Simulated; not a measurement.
Results of a calculation; reference values are marked as such.
Bk, configuration [Rn] 5f9 7s2 (the NIST ground configuration). Code: a radial shooting solver on a logarithmic mesh with Libxc functionals. Model: Dirac Kohn-Sham, PBEsol, spin-unpolarised, spherical densities, finite nucleus; open shells fill j = l - 1/2 first; Fermi nuclear charge, rms radius 5.82 fm (estimated from 0.836 A^(1/3) + 0.57 fm).

Radial electron density D(r) = 4 pi r^2 rho(r):

```
   r/bohr * D(r) (the largest magnitude, 190, reaches the edge; | marks zero)
 0.002198 |                     *
 0.003027 |                            *
 0.004168 |                                   *
  0.00574 |                                          *
 0.007969 |                                            *
  0.01097 |                                          *
  0.01511 |                                      *
  0.02081 |                                        *
  0.02866 |                                                *
  0.03979 |                                                      *
  0.05479 |                                               *
  0.07546 |                                             *
   0.1039 |                                                     *
   0.1431 |                                            *
   0.1986 |                                  *
   0.2736 |                                       *
   0.3767 |                        *
   0.5188 |             *
   0.7145 |           *
   0.9839 |      *
    1.366 |   *
    1.881 | *
     2.59 |*
    3.567 *
    4.912 *
    6.819 *
    9.391 *
    12.93 *
```

D(r) has 4 maxima, at r = 0.00797, 0.0388, 0.109, 0.267 bohr, and minima at 0.0168, 0.0685, 0.192 bohr, inside which lie 2.11, 10.83, 30.24 electrons.

Time and hardware: the run behind this took 2.4 s of wall time on one thread (processor not recorded).
